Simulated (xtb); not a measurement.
xtb input (GFN1-xTB):

```bash
xtb mol.xyz --gfn 1 --opt tight --chrg 0 --uhf 0
```
mol.xyz:
```
2

Lu    -0.00000000    -0.00000000    -0.02644740
H      0.00000000     0.00000000     1.87776509
```

Output:

```
           -------------------------------------------------
          |                Calculation Setup                |
           -------------------------------------------------

           -------------------------------------------------
          |                 G F N 1 - x T B                 |
           -------------------------------------------------

        Reference                      10.1021/acs.jctc.7b00118
      * Hamiltonian:
        H0-scaling (s, p, d)           1.850000    2.250000    2.000000
        zeta-weighting                 0.000000
      * Dispersion:
        s8                             2.400000
        a1                             0.630000
        a2                             5.000000
        s9                             0.000000
      * Repulsion:
        kExp                           1.500000
        rExp                           1.000000
      * Coulomb:
        alpha                          2.000000
        third order                    atomic
        anisotropic                    false
      * Halogen bond correction:
        rad-scale                      1.300000
        damping                        0.440000

          ...................................................
          :                      SETUP                      :
          :.................................................:
          :  # basis functions                  12          :
          :  # atomic orbitals                  11          :
          :  # shells                            5          :
          :  # electrons                         4          :
          :  # halogen bonds                     0          :
          :  max. iterations                   250          :
          :  Hamiltonian                  GFN1-xTB          :
          :  restarted?                      false          :
          :  GBSA solvation                  false          :
          :  PC potential                    false          :
          :  electronic temp.          300.0000000     K    :
          :  accuracy                    1.0000000          :
          :  -> integral cutoff          0.2500000E+02      :
          :  -> integral neglect         0.1000000E-07      :
          :  -> SCF convergence          0.1000000E-05 Eh   :
          :  -> wf. convergence          0.2000000E-04 e    :
          :  Broyden damping             0.4000000          :
          :  net charge                          0          :
          :  unpaired electrons                  0          :
          ...................................................

 iter      E             dE          RMSdq      gap      omega  full diag
   1     -1.2088583 -0.120886E+01  0.433E+00    0.34       0.0  T
   2     -1.2097630 -0.904696E-03  0.279E+00    0.39       1.0  T
   3     -1.2097633 -0.266183E-06  0.318E-01    0.39       1.0  T
   4     -1.2097689 -0.556470E-05  0.155E-02    0.39       4.6  T
   5     -1.2097689 -0.262223E-07  0.683E-03    0.39      10.4  T
   6     -1.2097689 -0.274031E-08  0.950E-05    0.39     744.4  T
   7     -1.2097689 -0.994760E-12  0.135E-05    0.39    5223.8  T
[...]
         3        0.0008           -0.1688309              -4.5941 (LUMO)
         4        0.0008           -0.1688309              -4.5941
         5        0.0008           -0.1688309              -4.5941
         6        0.0008           -0.1688309              -4.5941
         7                         -0.1555751              -4.2334
       ...                                ...                  ...
        11                          0.5264824              14.3263
      -------------------------------------------------------------
                  HL-Gap            0.0134464 Eh            0.3659 eV
             Fermi-level           -0.1762133 Eh           -4.7950 eV

 SCC (total)                   0 d,  0 h,  0 min,  0.001 sec
 SCC setup                      ...        0 min,  0.000 sec (  6.195%)
 Dispersion                     ...        0 min,  0.000 sec (  0.990%)
 classical contributions        ...        0 min,  0.000 sec (  0.328%)
 integral evaluation            ...        0 min,  0.000 sec ( 41.464%)
 iterations                     ...        0 min,  0.000 sec ( 20.367%)
 molecular gradient             ...        0 min,  0.000 sec ( 23.761%)
 printout                       ...        0 min,  0.000 sec (  5.823%)

         :::::::::::::::::::::::::::::::::::::::::::::::::::::
         ::                     SUMMARY                     ::
         :::::::::::::::::::::::::::::::::::::::::::::::::::::
         :: total energy              -1.209290830707 Eh    ::
         :: gradient norm              0.000019149251 Eh/a0 ::
         :: HOMO-LUMO gap              0.365896286464 eV    ::
         ::.................................................::
         :: SCC energy                -1.212526715770 Eh    ::
         :: -> electrostatic           0.024552759624 Eh    ::
         :: repulsion energy           0.003443360269 Eh    ::
         :: dispersion energy         -0.000207475206 Eh    ::
         :: halogen bond corr.         0.000000000000 Eh    ::
         :: add. restraining           0.000000000000 Eh    ::
         :: total charge              -0.000000000001 e     ::
         :::::::::::::::::::::::::::::::::::::::::::::::::::::

           -------------------------------------------------
          |                Property Printout                |
           -------------------------------------------------

    * Orbital Energies and Occupations

         #    Occupation            Energy/Eh            Energy/eV
      -------------------------------------------------------------
         1        2.0000           -0.4081415             -11.1061
         2        1.9966           -0.1822774              -4.9600 (HOMO)
         3        0.0008           -0.1688309              -4.5941 (LUMO)
         4        0.0008           -0.1688309              -4.5941
         5        0.0008           -0.1688309              -4.5941
         6        0.0008           -0.1688309              -4.5941
         7                         -0.1555751              -4.2334
         8                         -0.0420799              -1.1451
         9                         -0.0420799              -1.1451
        10                          0.0280129               0.7623
        11                          0.5264824              14.3263
      -------------------------------------------------------------
                  HL-Gap            0.0134464 Eh            0.3659 eV
             Fermi-level           -0.1762133 Eh           -4.7950 eV

  Mulliken/CM5 charges         n(s)   n(p)   n(d)
     1Lu    0.39141  0.38030   1.319  0.422  0.867
     2H    -0.39141 -0.38030   1.391  0.000  0.000

Wiberg/Mayer (AO) data.
largest (>0.10) Wiberg bond orders for each atom

 ---------------------------------------------------------------------------
     #   Z sym  total        # sym  WBO       # sym  WBO       # sym  WBO
 ---------------------------------------------------------------------------
     1  71 Lu   0.998 --     2 H    0.998
     2   1 H    0.998 --     1 Lu   0.998
 ---------------------------------------------------------------------------

Topologies differ in total number of bonds
Writing topology from bond orders to xtbtopo.mol

 dipole moment from electron density (au)
     X       Y       Z
  -0.0000   0.0000  -1.5463  total (Debye):    3.930

           -------------------------------------------------
          |                Geometry Summary                 |
           -------------------------------------------------

      molecular mass/u    :      175.9747557
   center of mass at/Å    :        0.0000000       0.0000000       0.0442712
  moments of inertia/u·Å² :        0.0000000E+00   0.3186705E+01   0.3186705E+01
rotational constants/cm⁻¹ :             Infinity   0.5289988E+01   0.5289988E+01

 * 1 selected distances

     #   Z          #   Z                                           value/Å
     0   0          0   0                                         0.0000000 (max)

 * 0 distinct bonds (by element types)

   Z      Z             #   av. dist./Å        max./Å        min./Å

optimized geometry written to: xtbopt.xyz

           -------------------------------------------------
          | TOTAL ENERGY               -1.209290830707 Eh   |
          | GRADIENT NORM               0.000019149251 Eh/α |
          | HOMO-LUMO GAP               0.365896286464 eV   |
           -------------------------------------------------

------------------------------------------------------------------------
------------------------------------------------------------------------
 total:
Note: The following floating-point exceptions are signalling: IEEE_DIVIDE_BY_ZERO IEEE_DENORMAL
normal termination of xtb
 SCF:
 ANC optimizer:
```
